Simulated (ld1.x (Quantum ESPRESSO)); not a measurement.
## Transferability test, PAW potential for californium (Cf)

Cf (Z = 98), PAW, made with ld1.x (Quantum ESPRESSO) 7.5 (PBE, scalar-relativistic). Core [Xe] 4f14 5d10, reference 5f9 6s2 6p6 6d1 7s2 7p0. Waves: 6s (bound): rcut 1.65, rcutus 1.80 bohr; 7s (bound): rcut 1.65, rcutus 1.80 bohr; 6p (bound): rcut 2.30, rcutus 2.65 bohr; 7p (bound, empty): rcut 2.30, rcutus 2.65 bohr; 6d (bound): rcut 2.05, rcutus 2.65 bohr; 6d channel at 5.1 Ry: rcut 2.05, rcutus 2.65 bohr; 5f (bound): rcut 1.50, rcutus 1.60 bohr; 5f channel at 0.45 Ry: rcut 1.50, rcutus 1.60 bohr. Local part: all-electron potential smoothed inside 1.20 bohr (lloc = -1). Core correction: Bessel-smoothed model core inside 1.45 bohr. Augmentation charge: BESSEL, radius 1.25 bohr.

Energies are relative to the spin-unpolarised reference configuration 5f9 6s2 6p6 6d1 7s2 7p0; without spin polarisation the order of configurations can differ from experiment.

Its overlap operator is not positive definite in a basis up to 400 Ry (lowest eigenvalue p -0.39), so the file is unfit for use: the generalised eigenproblem breaks down once the basis is large enough, and its test numbers describe a broken file.

```json
{"valence configuration": "5f10 6s2 6p6 6d0 7s2 7p0", "charge": "0", "ΔE all-electron (eV)": "-4.962", "error AE − PS (meV)": "-180"}
{"valence configuration": "5f10 6s2 6p6 6d0 7s1 7p0", "charge": "+1", "ΔE all-electron (eV)": "1.631", "error AE − PS (meV)": "-190"}
{"valence configuration": "5f10 6s2 6p6 6d0 7s0 7p0", "charge": "+2", "ΔE all-electron (eV)": "13.960", "error AE − PS (meV)": "-193"}
{"valence configuration": "5f10 6s2 6p6 6d1 7s0 7p0", "charge": "+1", "ΔE all-electron (eV)": "4.604", "error AE − PS (meV)": "-213"}
{"valence configuration": "5f10 6s1 6p6 6d0 7s2 7p0", "charge": "+1", "ΔE all-electron (eV)": "56.912", "error AE − PS (meV)": "-181"}
{"valence configuration": "5f10 6s2 6p6 6d0 7s1 7p1", "charge": "0", "ΔE all-electron (eV)": "-1.707", "error AE − PS (meV)": "-195"}
{"valence configuration": "5f10 6s2 6p6 6d0 7s0 7p1", "charge": "+1", "ΔE all-electron (eV)": "5.933", "error AE − PS (meV)": "-205"}
```

Levels in the configuration 5f10 6s2 6p6 6d0 7s1 7p1:

```csv
level,all-electron (eV),pseudo (eV)
5f,-5.872,-5.606
6s,-58.146,-58.032
6p,-25.976,-25.969
7s,-5.069,-5.075
7p,-1.655,-1.651
```

Note: ghost state, extra bound levels that the all-electron valence spectrum of the same l lacks: s at -361.7 eV (p not tested). A true bound ghost makes a file unfit for plane-wave use.

Cost: the run behind this needed 3.3 s on one thread (processor not recorded).
